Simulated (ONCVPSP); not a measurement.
## PBE ONCV dataset for Po (Z = 84), scalar-relativistic all-electron reference.

Po, optimised norm-conserving Vanderbilt (ONCV), made with ONCVPSP 4.0.1 (PBE, scalar-relativistic). Core [Kr] 4d10 4f14, reference 5s2 5p6 5d10 6s2 6p4. Waves: 5s+6s: rc 1.35 bohr, ncon 5, nbas 8, qcut 9.9 1/bohr, 2 projectors; 5p+6p: rc 1.75 bohr, ncon 4, nbas 8, qcut 9.9 1/bohr, 2 projectors; 5d: rc 1.60 bohr, ncon 4, nbas 8, qcut 9.3 1/bohr, 2 projectors, debl 0.7 Ha. Local part: polynomial inside 1.20 bohr (lpopt 5, dvloc0 2 Ha). Core correction: Teter function, fcfact 4, rcfact 1.25.

In the d channel the program set the typed energies aside and used -1.221, 0.250 Ha.

All-electron outer shells of the reference configuration (PBE, scalar-relativistic, ld1.x):

```
shell  level (eV)  outermost node (bohr)  outermost maximum (bohr)
   4d     -458.93                   0.18                      0.38
   4f     -173.13                      –                      0.34
   5s     -171.91                   0.43                      0.76
   5p     -106.19                   0.47                      0.83
   5d      -33.23                   0.50                      0.99
   6s      -16.91                   0.96                      1.79
   6p       -5.62                   1.11                      2.30
```

Results:

```json
{
 "Cutoffs needed": "41 Ha and 47 Ha (the cutoffs (Ha) at which the residual kinetic energy of the hardest occupied pseudo-wave falls to 1 and 0.1 mHa per electron)",
 "Ghost test": "no bound ghost flagged; GHOST(+) flagged for s at 447.0 eV",
 "Largest excitation error": "-28 meV (all-electron minus pseudo) for 5s2 5p6 5d10 6s2 6p1, out of 4 test configurations",
 "rms error of d²Exc/dni dnj": "4.17 mHa without and 0.90 mHa with the model core"
}
```

Generation and tests took about 4.7 s on one core of a shared server CPU.
